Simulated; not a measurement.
Hs II, 107 electrons, occupied as [Rn] 5f13.5 6d5.5 7s2 (fractional occupations, a model configuration).

All-electron calculation, scalar-relativistic Kohn-Sham, PBE, spin-unpolarised, spherical densities, finite nucleus; Fermi nuclear charge, rms radius 5.97 fm (estimated from 0.836 A^(1/3) + 0.57 fm). Program: a radial shooting solver on a logarithmic mesh with Libxc functionals.

Energy parts (eV):
total: -1157138.58
kinetic: 1486135.95
electron-nucleus: -3041848.87
Hartree: 415874.11
exchange-correlation: -17299.77

Orbitals (lengths in bohr, moments of r in powers of bohr; <r^-3> diverges for s and p1/2; r(90%) holds 90 % of the orbital's charge):
orbital	occ.	eigenvalue (eV)	r(90%)	<r^4>	<r^-3>	<r^2>
1s	2	-174138.7	0.0199	7.843e-08	-	0.0001598
2s	2	-34831.03	0.0696	9.793e-06	-	0.002334
2p	6	-26842.10	0.0717	0.00001107	97440	0.002340
3s	2	-9244.147	0.169	0.0003466	-	0.01511
3p	6	-7100.044	0.185	0.0004873	25240	0.01764
3d	10	-5693.509	0.175	0.0003890	2337	0.01498
4s	2	-2589.663	0.350	0.006528	-	0.06771
4p	6	-1894.618	0.392	0.01018	7201	0.08395
4d	10	-1358.791	0.413	0.01240	625.7	0.09053
4f	14	-846.1111	0.408	0.01162	146.4	0.08285
5s	2	-651.9264	0.685	0.09782	-	0.2655
5p	6	-423.3303	0.793	0.1741	1992	0.3515
5d	10	-231.8869	0.917	0.3090	150.5	0.4579
5f	13.5	-56.0094	1.21	0.9607	23.73	0.7402
6s	2	-116.7870	1.44	1.898	-	1.159
6p	6	-58.4465	1.83	4.949	363.2	1.836
6d	5.5	-14.7234	2.91	31.63	14.23	4.273
7s	2	-15.9052	3.73	83.56	-	7.466

The highest occupied level is 6d at -14.723 eV. The electron density at the nucleus is 2.821e+07 e/bohr^3 (large components only).

The calculation behind this took 0.2 s of wall time on one thread (processor not recorded).
